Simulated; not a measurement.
The numbers below are computed, except where a source is named.
Sg VII, configuration [Rn] 5f14 (the NIST ground configuration).

Level of theory: scalar-relativistic Kohn-Sham, PBEsol, spin-polarised, spherical densities, finite nucleus; Fermi nuclear charge, rms radius 5.97 fm (estimated from 0.836 A^(1/3) + 0.57 fm) (a radial shooting solver on a logarithmic mesh with Libxc functionals).

Energy parts (eV):
part                       energy
total                 -1100382.41
kinetic                1393846.98
electron-nucleus      -2869967.11
Hartree                 392146.31
exchange-correlation    -16408.59

Orbitals (lengths in bohr, moments of r in powers of bohr; <r^-3> diverges for s and p1/2; r(max) is where P^2 peaks; r(90%) holds 90 % of the orbital's charge):
orbital	occ.	eigenvalue (eV)	<r^-3>	<1/r>	r(max)	r(90%)
1s	2	-165719.8	-	163.1	0.006079	0.0205
2s	2	-32905.17	-	38.55	0.03814	0.0719
2p	6	-25669.55	89180	29.09	0.03433	0.0734
3s	2	-8725.504	-	13.93	0.1094	0.174
3p	6	-6777.120	22910	11.35	0.1161	0.189
3d	10	-5449.633	2178	10.31	0.09577	0.179
4s	2	-2457.064	-	6.107	0.2424	0.362
4p	6	-1824.805	6479	5.114	0.2668	0.403
4d	10	-1319.030	576.1	4.596	0.2692	0.425
4f	14	-827.7863	134.5	4.250	0.2282	0.421
5s	2	-648.5103	-	2.867	0.4873	0.712
5p	6	-441.5910	1765	2.391	0.5515	0.821
5d	10	-262.8433	134.8	2.024	0.6103	0.957
6s	2	-159.6637	-	1.256	0.9957	1.51
6p	6	-107.6536	320.6	0.9875	1.203	1.87
5f	14	-99.0385	20.09	1.535	0.7027	1.31

The highest occupied level is 5f at -99.038 eV. The electron density at the nucleus is 2.338e+07 e/bohr^3 (large components only). For comparison, the ionisation energy in NIST's Atomic Spectra Database is 109 eV (theoretical). In exact Kohn-Sham theory the highest level is minus the ionisation energy, but local and semilocal functionals leave it too shallow, through self-interaction and a potential that decays too fast; potentials with the right tail come closer. The density falls to 0.001 e/bohr^3 at r = 2.78 bohr.

Beside tabulated values, note that scalar-relativistic runs lack spin-orbit coupling.

The run behind this took 0.48 s of wall time on one thread (processor not recorded).
